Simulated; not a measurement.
`C=C[SiH2]N[SiH3]` + `C=CC[SiH](F)F` → `C=C[SiH2][SiH](F)F` + `C=CCN[SiH3]`  (redistribution)

Calculated with an electronic-structure code (gas phase, PBE0-D4/def2-TZVP geometries, no zero-point term in ΔE). CCSD(T)/CBS adds triple-zeta CCSD(T) − MP2 to the extrapolated MP2 energy (def2 sets, frozen cores). Functionals use def2-TZVPP. Each species was taken in one conformer, which may not be the lowest.

(1) Is it downhill or uphill in electronic energy at CCSD(T)/CBS, and by how much? (Estimate.)

(2) What do these levels give: B2PLYP, SCS-MP2/def2-TZVPP, CCSD(T)/def2-TZVPP, HF/def2-QZVPP, MP2/def2-QZVPP, HF/CBS(def2)? (Estimate.)

Largest T1 diagnostic among the species: 0.013.

## Answers

(1) The program gave: Uphill: ΔE = +38.0 kcal/mol.

(2) The program gave: B2PLYP 37.4, SCS-MP2/def2-TZVPP 39.3, CCSD(T)/def2-TZVPP 37.7, HF/def2-QZVPP 39.3, MP2/def2-QZVPP 40.6, HF/CBS(def2) 39.4 kcal/mol.

From PBE to PBE0 (25 % exact exchange), in def2-TZVPP and without D4, ΔE moves by +2.4 kcal/mol.

Wall times of runs on species here: CCSD(T)/def2-TZVPP single point (4 runs), 9.5 s to 11 min each. They ran on 2 to 4 threads of various AMD EPYC and Arm Neoverse processors (where recorded), plus one NVIDIA H100 GPU for one of the runs. Some shared hosts and GPUs; development build.
